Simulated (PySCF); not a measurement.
Ionisation energy of Am⁵⁵⁺ by level of theory

Am⁵⁵⁺ [Kr] 4d4 (5D) → Am⁵⁶⁺ [Kr] 4d3 (4F), as a difference of total energies. Computed with PySCF 2.14 in an even-tempered Gaussian basis (18 s from 8 bohr⁻², ratio 2.5; 14 p from 10 bohr⁻², ratio 2.5; 8 d from 10 bohr⁻², ratio 2.5; 4 f from 44 bohr⁻², ratio 2.7; 3 g from 66 bohr⁻², ratio 2.7), with the spin-free X2C one-electron Hamiltonian (Gaussian nucleus). The calculations carry no spin-orbit coupling.

```json
{"method": "UHF", "ionisation energy (eV)": "3367.3"}
{"method": "TPSSh", "ionisation energy (eV)": "3367.8"}
{"method": "TPSS", "ionisation energy (eV)": "3367.7"}
```

Spin-orbit coupling is strong in these open shells (close to jj coupling). The scalar numbers leave it out and a first-order estimate fails, so it can dominate the gap to the real levels.

Breit and QED terms and the two-electron picture change are absent.

For comparison: 3402 ± 5 eV (theoretical estimate listed by NIST; NIST Atomic Spectra Database, ionization energies).
